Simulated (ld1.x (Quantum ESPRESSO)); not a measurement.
**Tb (Z = 65): excitation energies, all-electron against ultrasoft**

* Element: Tb
* Generator: ld1.x (Quantum ESPRESSO) 7.5
* Type: ultrasoft
* Functional: PBE
* Relativity: scalar-relativistic
* Frozen core: [Kr] 4d10 4f8
* Valence charge: 11
* Reference configuration: 5s2 5p6 5d1 6s2 6p0
* Partial waves: 5s (bound): rcut 1.70, rcutus 1.95 bohr; 6s (bound): rcut 1.70, rcutus 1.95 bohr; 5p (bound): rcut 2.00, rcutus 2.45 bohr; 6p (bound, empty): rcut 2.00, rcutus 2.45 bohr; 5d (bound): rcut 1.65, rcutus 1.95 bohr; 5d channel at 0.95 Ry: rcut 1.65, rcutus 1.95 bohr
* Local potential: all-electron potential smoothed inside 2.15 bohr (lloc = -2)
* Core correction: a·sin(br)/r model core, default radius (core density twice the valence density)
* Augmentation charge: built from norm-conserving waves at rcut, not smoothed further

Energies are relative to the spin-unpolarised reference configuration 5s2 5p6 5d1 6s2 6p0; without spin polarisation the order of configurations can differ from experiment. The frozen-core shift is the all-electron ΔE with the core orbitals held at their reference shape minus the fully relaxed ΔE.

| valence configuration | charge | ΔE all-electron (eV) | error AE − PS (meV) | frozen-core shift (meV) |
| --- | --- | --- | --- | --- |
| 5s2 5p6 5d1 6s1 6p0 | +1 | 6.742 | +751 | +4.0 |
| 5s2 5p6 5d1 6s0 6p0 | +2 | 19.007 | +2148 | +21 |
| 5s2 5p6 5d0 6s0 6p0 | +3 | 38.888 | +1953 | +141 |
| 5s2 5p6 5d2 6s1 6p0 | 0 | 1.938 | +1212 | +7.7 |
| 5s2 5p6 5d0 6s2 6p1 | 0 | 1.701 | -1199 | +15 |
| 5s2 5p6 5d2 6s0 6p0 | +1 | 8.041 | +2155 | +9.3 |
| 5s2 5p6 5d1.5 6s1.5 6p0 | 0 | 0.930 | +653 | +2.8 |

Levels in the configuration 5s2 5p6 5d1 6s1 6p0:

| level | all-electron (eV) | pseudo (eV) |
| --- | --- | --- |
| 5s | -57.674 | -58.705 |
| 5p | -34.283 | -35.162 |
| 5d | -8.340 | -8.906 |
| 6s | -9.405 | -8.365 |

These tests converged, but a pseudo level misses the all-electron one widely, so the file describes the atom poorly there or has found another state: 5s2 5p6 5d0 6s0 6p0: empty 6s by 2.4 eV; 5s2 5p6 5d0 6s2 6p1: 5p by 2.4 eV (a node warning on the way).

A Bessel basis up to 400 Ry misses an occupied level by 0.68 Ry, so cutoffs and ghosts were not judged. The potential misses its own reference levels by up to 1.5 eV, so it is not fit for use.

Timing: the calculation behind this needed 4 s on one thread (processor not recorded).
